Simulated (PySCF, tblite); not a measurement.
Compound: C5H5AsBN.
Bonds: C1–C2 (double), C2–C3, C3–C4 (triple), C4–B5, B5–As6, B5–C7, C7–N8 (triple). Hydrogens: H9, H10 on C1; H11 on C2; H12, H13 on As6.

Jobs on this species (13 atoms, 80 electrons) with PySCF (density fitting) and tblite. Hardware of each: an AMD EPYC with one thread, shared host. Other jobs ran on the host; a repeat could differ by tens of per cent or more.

```tsv
level and settings	work	basis functions	SCF cycles	wall time
GFN2-xTB	L-BFGS relaxation	–	–	–
PBE0/pcSseg-1	shieldings, charges and field gradients	185	14	60 s
GFN2-xTB	Hessian by finite differences	–	–	–
```

Q: Fill in the missing figures.

A: 

---

C₂H₁₂GeN₂Si.
SMILES: `CN[Si@@H](N)[CH2][GeH3]`

Jobs on this species (18 atoms, 84 electrons) with PySCF (density fitting) and tblite. Hardware of each: an Arm Neoverse N1 with one thread, no GPU, on a shared host. Times come from a shared host and carry two figures at best.

```tsv
level and settings	work	basis functions	SCF cycles	wall time
PBE0/pcSseg-1	shieldings, charges and field gradients	193	?	?
CAM-B3LYP/def2-SVPD	8 singlets by full TDDFT, 3 Tamm–Dancoff triplets, polarisability, density and orbital grids written	238	?	?
GFN2-xTB	L-BFGS relaxation	–	–	–
GFN2-xTB	Hessian by finite differences	–	–	–
```

Problem. Fill in the missing figures.

Solution. 
- PBE0/pcSseg-1; shieldings, charges and field gradients: 59 s, 11 SCF cycles
- CAM-B3LYP/def2-SVPD; 8 singlets by full TDDFT, 3 Tamm–Dancoff triplets, polarisability, density and orbital grids written: 2.2 min, 11 SCF cycles

---

C₃H₁₀GeO₄Si.
SMILES: `C[O][GeH2][O]CC(=O)O[SiH3]`

Jobs on this species (19 atoms, 106 electrons) with PySCF (density fitting) and tblite. Hardware of each: an Intel Xeon at 2.50 GHz with one thread (shared host). The host was shared with other jobs, so the times are rough.

| level and settings | work | basis functions | SCF cycles | wall time |
| --- | --- | --- | --- | --- |
| PBE0/pcSseg-1 | shieldings, charges and field gradients | 234 | ? | ? |
| GFN2-xTB | Hessian by finite differences | – | – | – |
| GFN2-xTB | L-BFGS relaxation | – | – | – |

Fill in the missing figures.

- PBE0/pcSseg-1; shieldings, charges and field gradients: 2.3 min, 13 SCF cycles
